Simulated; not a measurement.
Task: Coulomb parameter of the 4f shell of the praseodymium ion Pr3+ in the model configuration [Xe] 4f1 5d1, as a second difference U = [E(n + 0.5) + E(n - 0.5) - 2 E(n)] / (0.5)^2 with all orbitals relaxed. "Bare": the charge of the atom changes with n. "Screened": the 5d shell takes up the change at fixed total charge, which measures U(4f,4f) + U(5d,5d) - 2 U(4f,5d). Calculated with a radial shooting solver on a logarithmic mesh with Libxc functionals: scalar-relativistic Kohn-Sham, SCAN, spin-unpolarised, spherical densities, finite nucleus; meta-GGA in the generalised Kohn-Sham scheme; Fermi nuclear charge, rms radius 4.8919 fm. Estimate both.

Result: U(bare) = 18.589 eV, U(screened by 5d) = 5.139 eV, against the Slater integral F0(4f,4f) = 26.522 eV with frozen orbitals.

Time and hardware: 5 timed runs behind this took 0.13 to 0.15 s of wall time each (median 0.13 s), on one thread (processor not recorded).
